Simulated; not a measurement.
Results of a calculation; reference values are marked as such.
All-electron atom: neutral krypton in [Kr].

Code: a radial shooting solver on a logarithmic mesh with Libxc functionals. Model: Dirac Kohn-Sham, BP86, spin-unpolarised, spherical densities, point nucleus.

Energy parts (hartree):
part                       energy
total                 -2791.18732
kinetic                2866.33361
electron-nucleus      -6743.33374
Hartree                1183.12845
exchange-correlation    -97.31564

Orbitals (lengths in bohr, moments of r in powers of bohr; r(max) is where P^2 peaks):
| orbital | occ. | eigenvalue (hartree) | <r^4> | r(max) | small-component weight |
|---|---|---|---|---|---|
| 1s1/2 | 2 | -520.2653 | 0.00001385 | 0.02707 | 1.71e-02 |
| 2s1/2 | 2 | -68.50430 | 0.002721 | 0.1543 | 3.39e-03 |
| 2p1/2 | 2 | -61.90649 | 0.001862 | 0.1211 | 3.39e-03 |
| 2p3/2 | 4 | -59.92728 | 0.002023 | 0.1244 | 3.30e-03 |
| 3s1/2 | 2 | -9.70024 | 0.1655 | 0.4671 | 8.30e-04 |
| 3p1/2 | 2 | -7.37168 | 0.1873 | 0.4574 | 7.78e-04 |
| 3p3/2 | 4 | -7.08057 | 0.2021 | 0.4662 | 7.55e-04 |
| 3d3/2 | 4 | -3.02394 | 0.3048 | 0.4095 | 6.36e-04 |
| 3d5/2 | 6 | -2.97606 | 0.3134 | 0.4122 | 6.30e-04 |
| 4s1/2 | 2 | -0.85112 | 13.03 | 1.338 | 1.31e-04 |
| 4p1/2 | 2 | -0.35938 | 33.55 | 1.528 | 9.01e-05 |
| 4p3/2 | 4 | -0.33587 | 37.29 | 1.561 | 8.61e-05 |

The highest occupied level is 4p3/2 at -9.139 eV. For comparison, the ionisation energy in NIST's Atomic Spectra Database is 14.000 eV (measured). In exact Kohn-Sham theory the highest level is minus the ionisation energy, but local and semilocal functionals leave it too shallow, through self-interaction and a potential that decays too fast; potentials with the right tail come closer. The density falls to 0.001 e/bohr^3 at r = 4.03 bohr. Summed over all electrons, <r^2> = 39.14 bohr^2, which gives a Langevin (diamagnetic) susceptibility term of -31 x 10^-6 cm^3/mol.

Cost: the calculation behind this took 0.1 s (wall time) on one thread (processor not recorded).
